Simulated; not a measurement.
Values are calculated unless marked as measured or tabulated.
Md3+, configuration [Rn] 5f10 7p2 (not the ground configuration). Code: a radial shooting solver on a logarithmic mesh with Libxc functionals. Model: Dirac Kohn-Sham, BP86, spin-unpolarised, spherical densities, point nucleus; open shells are shared between the two j in proportion to 2j + 1.

Radial electron density D(r) = 4 pi r^2 rho(r):

| r (bohr) | D(r) (e/bohr) |
|---|---|
| 0.001766 | 73.53 |
| 0.002072 | 85.72 |
| 0.002432 | 98.85 |
| 0.002854 | 112.6 |
| 0.003322 | 125.7 |
| 0.003898 | 138.8 |
| 0.004575 | 150.4 |
| 0.005369 | 159.5 |
| 0.00625 | 165.0 |
| 0.007334 | 166.8 |
| 0.008607 | 164.4 |
| 0.0101 | 158.6 |
| 0.01185 | 151.3 |
| 0.0138 | 145.5 |
| 0.01619 | 143.6 |
| 0.019 | 148.5 |
| 0.0223 | 160.8 |
| 0.02596 | 176.7 |
| 0.03046 | 192.4 |
| 0.03575 | 200.0 |
| 0.04195 | 195.3 |
| 0.04923 | 180.9 |
| 0.05731 | 167.2 |
| 0.06726 | 163.9 |
| 0.07893 | 176.1 |
| 0.09262 | 193.6 |
| 0.1078 | 197.9 |
| 0.1265 | 179.4 |
| 0.1485 | 148.5 |
| 0.1743 | 130.2 |
| 0.2045 | 135.8 |
| 0.2381 | 148.2 |
| 0.2794 | 142.7 |
| 0.3278 | 112.2 |
| 0.3847 | 77.07 |
| 0.4479 | 58.13 |
| 0.5256 | 53.62 |
| 0.6168 | 51.79 |
| 0.7238 | 44.61 |
| 0.8494 | 34.42 |
| 0.9889 | 25.97 |
| 1.16 | 19.16 |
| 1.362 | 13.34 |
| 1.598 | 8.149 |
| 1.86 | 4.391 |
| 2.183 | 2.122 |
| 2.562 | 1.252 |
| 3.007 | 1.009 |
| 3.528 | 0.8067 |
| 4.107 | 0.5194 |
| 4.82 | 0.2352 |
| 5.656 | 0.07224 |
| 6.638 | 0.01470 |
| 7.728 | 0.002164 |
| 9.068 | 0.0001747 |

D(r) has 4 maxima, at r = 0.00722, 0.0366, 0.104, 0.250 bohr, and minima at 0.0157, 0.0641, 0.180 bohr, inside which lie 2.12, 10.73, 30.18 electrons.

Timing: the calculation behind this needed 0.35 s of wall time on one thread (processor not recorded).
